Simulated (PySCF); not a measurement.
C2H7AlSe. Atoms are numbered in the order given.

```xyz
11

Al    -0.7745     0.5572    -0.1988
C     -2.5430    -0.2868    -0.1089
H     -2.5048    -1.3549     0.1605
H     -3.0667    -0.2042    -1.0787
H     -3.1823     0.2234     0.6346
C     -0.4521     2.4398    -0.6589
H      0.1861     2.5294    -1.5562
H      0.0767     2.9669     0.1554
H     -1.3880     2.9884    -0.8591
Se     1.0554    -0.8113     0.2841
H      2.0322     0.2726     0.0762
```
Charge 0, spin multiplicity 1.

Coordinates come from a TPSSh-D3(BJ)/def2-SVP optimisation. The structure was generated by enumeration; whether it is a known compound was not checked. One conformer was computed; it need not be the lowest.

Computed with PBE/def2-TZVP (PySCF).

ESP charges are fitted to the potential on shells at 1.4 to 2.0 van der Waals radii. Atomic charges (e):

| atom | ESP fit | meta-Löwdin | Löwdin | IAO | Mulliken |
|---|---|---|---|---|---|
| Al1 | 0.67 | 0.70 | -0.06 | 0.87 | 0.48 |
| C2 | -0.59 | -0.65 | -0.50 | -0.81 | -0.57 |
| H3 | 0.15 | 0.13 | 0.14 | 0.16 | … |
| H4 | 0.12 | 0.13 | 0.14 | 0.16 | … |
| H5 | 0.12 | 0.13 | 0.14 | 0.16 | … |
| C6 | -0.61 | -0.65 | -0.50 | -0.81 | -0.57 |
| H7 | 0.12 | 0.13 | 0.14 | 0.16 | … |
| H8 | 0.12 | 0.13 | 0.14 | 0.16 | … |
| H9 | 0.14 | 0.13 | 0.14 | 0.16 | … |
| Se10 | -0.38 | -0.28 | 0.15 | -0.29 | … |
| H11 | 0.13 | 0.08 | 0.07 | 0.07 | … |

Problem. Some entries are withheld; supply them. (Estimate from the structure and the level; the computed values follow.)

Solution. 
- H3, Mulliken: 0.14
- H4, Mulliken: 0.14
- H5, Mulliken: 0.14
- H7, Mulliken: 0.14
- H8, Mulliken: 0.14
- H9, Mulliken: 0.14
- Se10, Mulliken: -0.30
- H11, Mulliken: 0.12
